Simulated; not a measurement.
## Abstraction of H: C3H8O + AlHBr → C3H7O + AlH2Br

Gas-phase species: C3H8O (methoxyethane) `CCOC`, singlet; AlHBr `[AlH][Br]`, doublet; C3H7O `[CH2]COC`, doublet; AlH2Br `[AlH2][Br]`, singlet. A radical takes H: the energy is the difference in strength between the C–H bond broken and the Al–H bond made.

Shapes, held fixed at every level: PBE0-D4/def2-TZVP. Flexible molecules stand in one conformer, not always the lowest. Programs: an electronic-structure code. The zero-point and thermal change to 298 K, harmonic and unscaled (PBE0-D4/def2-TZVP), is -18.2 kJ/mol.

Task: Estimate ΔH(298 K) of this reaction.

Result: The highest level, CCSD(T)/def2-TZVPP, gives ΔH(298 K) = +78.1 kJ/mol; the levels span +73.8 to +105.5. The column of differences is taken from that level and isn't an error. No measured value is set beside it here. Open shells run unrestricted. Relativity is left out for Br. Outer-core shells of Br are correlated, in sets that cover them unevenly.

```json
{"level": "MP2/def2-TZVPP", "kind": "perturbation theory", "ΔH(298 K) (kJ/mol)": "+89.1", "less CCSD(T)/def2-TZVPP": "+11.0"}
{"level": "SPW92/def2-TZVPP", "kind": "LDA", "ΔH(298 K) (kJ/mol)": "+105.5", "less CCSD(T)/def2-TZVPP": "+27.4"}
{"level": "PBE-D4/def2-TZVPP", "kind": "GGA", "ΔH(298 K) (kJ/mol)": "+90.8", "less CCSD(T)/def2-TZVPP": "+12.7"}
{"level": "r2SCAN0-D4/def2-TZVPP", "kind": "global hybrid", "ΔH(298 K) (kJ/mol)": "+73.8", "less CCSD(T)/def2-TZVPP": "-4.3"}
{"level": "wB97X-V/def2-TZVPP", "kind": "range-separated hybrid", "ΔH(298 K) (kJ/mol)": "+74.0", "less CCSD(T)/def2-TZVPP": "-4.1"}
{"level": "B2PLYP/def2-TZVPP", "kind": "double hybrid", "ΔH(298 K) (kJ/mol)": "+78.2", "less CCSD(T)/def2-TZVPP": "+0.1"}
{"level": "CCSD(T)/def2-SVP", "kind": "coupled cluster or CI", "ΔH(298 K) (kJ/mol)": "+80.2", "less CCSD(T)/def2-TZVPP": "+2.1"}
{"level": "CCSD(T)/def2-TZVPP", "kind": "coupled cluster or CI", "ΔH(298 K) (kJ/mol)": "+78.1", "less CCSD(T)/def2-TZVPP": "0.0"}
```

Timing: 32 timed runs behind this (inputs of 3 to 12 atoms) took 0.6 s to 6.3 min of wall time each (median 8 s), on 2 threads of AMD EPYC 7R13 (where recorded), plus one NVIDIA H100 GPU for one of the runs. Of these: PBE-D4/def2-TZVPP single point (4 runs), 1.5 to 8.1 s each on 2 threads; PBE0-D4/def2-TZVP vibrational analysis (4 runs), 25 s to 6.3 min each on 2 threads. The times give a sense of scale, and aren't a controlled comparison. Some hosts and some GPUs were shared, so the times are rough. The program was a development build.
